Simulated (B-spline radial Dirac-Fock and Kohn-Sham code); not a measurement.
X-ray scattering factor of Ni²⁷⁺

System: nickel as Ni²⁷⁺ in the configuration 1s1.

Input file task.json (cfg lists n, l and occupation; rrms is the nuclear radius in fm):

```json
{"items": [{
  "Z": 28,
  "q": 27,
  "cfg": [[1, 0, 1]],
  "A": 58,
  "rrms": 3.7757,
  "do": ["scatter"],
  "s": [0.0, 0.07, 0.08, 0.1, 0.13, 0.15, 0.19, 0.23, 0.27, 0.33, 0.4, 0.49, 0.6, 0.73, 0.88, 1.07, 1.3, 1.58, 1.92, 2.34, 2.84, 3.45, 4.19],
  "pz": [0, 0.1, 0.2, 0.3, 0.4, 0.5, 0.6, 0.8, 1.0, 1.2, 1.4, 1.6, 1.8, 2.0, 2.5, 3.0, 4.0, 5.0, 7.0, 10.0, 15.0, 20.0, 30.0, 40.0, 60.0, 100.0],
  "hv_scatter": [1000, 2000, 8047.8, 17479.3, 20000, 100000, 200000, 500000]
}]}
```

Launch: `python xray_run.py task.json out`

The computed values come from a B-spline atomic structure program: Dirac-Fock densities. f₀ is the Fourier transform of the spherical electron density, S the Waller-Hartree incoherent function, and s = sin θ/λ. The electron scattering factor follows from the Mott-Bethe formula f_e = 0.023934 Å⁻¹·(Z − f₀)/s².

| s (Å⁻¹) | f₀ | S | f_e (Å) |
| --- | --- | --- | --- |
| 0 | 1.000 | 0.000 | – |
| 0.07 | 1.000 | 0.000 | 131.882 |
| 0.08 | 1.000 | 0.000 | 100.972 |
| 0.1 | 1.000 | 0.001 | 64.622 |
| 0.13 | 1.000 | 0.001 | 38.238 |
| 0.15 | 0.999 | 0.001 | 28.721 |
| 0.19 | 0.999 | 0.002 | 17.901 |
| 0.23 | 0.999 | 0.003 | 12.216 |
| 0.27 | 0.998 | 0.004 | 8.865 |
| 0.33 | 0.997 | 0.006 | 5.935 |
| 0.4 | 0.996 | 0.009 | 4.040 |
| 0.49 | 0.993 | 0.013 | 2.692 |
| 0.6 | 0.990 | 0.020 | 1.796 |
| 0.73 | 0.985 | 0.029 | 1.213 |
| 0.88 | 0.979 | 0.041 | 0.835 |
| 1.07 | 0.969 | 0.061 | 0.565 |
| 1.3 | 0.955 | 0.088 | 0.383 |
| 1.58 | 0.935 | 0.126 | 0.259 |
| 1.92 | 0.906 | 0.179 | 0.176 |
| 2.34 | 0.865 | 0.252 | 0.119 |
| 2.84 | 0.810 | 0.343 | 0.081 |
| 3.45 | 0.739 | 0.454 | 0.055 |
| 4.19 | 0.650 | 0.578 | 0.037 |

f₀ starts at the number of electrons, 1. The sum of ⟨r²⟩ over the electrons is 0.003733 bohr². For an ion f_e diverges as s goes to zero, because of the net charge.
